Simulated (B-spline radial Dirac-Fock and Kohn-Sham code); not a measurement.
## Form factor and incoherent scattering function of Ds⁸⁹⁺

System: darmstadtium as Ds⁸⁹⁺, configuration [Ar] 3d3 (predicted ground configuration).

Calculated with a B-spline atomic structure program, using relativistic Hartree-Fock (Dirac-Fock) wave functions, averaged over the configuration. f₀ is the Fourier transform of the spherical electron density, S the Waller-Hartree incoherent function, and s = sin θ/λ. The electron scattering factor follows from the Mott-Bethe formula f_e = 0.023934 Å⁻¹·(Z − f₀)/s².

```tsv
s (Å⁻¹)	f₀	S	f_e (Å)
0	21.000	0.000	–
0.05	20.997	0.003	852.080
0.1	20.988	0.013	213.042
0.15	20.972	0.029	94.702
0.2	20.951	0.051	53.283
0.25	20.923	0.079	34.112
0.3	20.889	0.114	23.698
0.35	20.849	0.155	17.418
0.4	20.803	0.201	13.343
0.45	20.752	0.254	10.548
0.5	20.694	0.313	8.550
0.6	20.562	0.447	5.946
0.7	20.407	0.603	4.376
0.8	20.230	0.779	3.357
0.9	20.033	0.975	2.658
1	19.816	1.189	2.158
1.1	19.581	1.419	1.789
1.2	19.328	1.663	1.507
1.4	18.774	2.190	1.114
1.6	18.166	2.756	0.859
1.8	17.514	3.350	0.683
2	16.830	3.959	0.557
2.5	15.046	5.490	0.364
3	13.281	6.947	0.257
3.5	11.651	8.276	0.192
4	10.229	9.459	0.149
5	8.091	11.405	0.098
6	6.757	12.882	0.069
```

f₀ starts at the number of electrons, 21, and has fallen to half at s ≈ 3.90 Å⁻¹. The sum of ⟨r²⟩ over the electrons is 0.1678 bohr². For an ion f_e diverges as s goes to zero, because of the net charge.
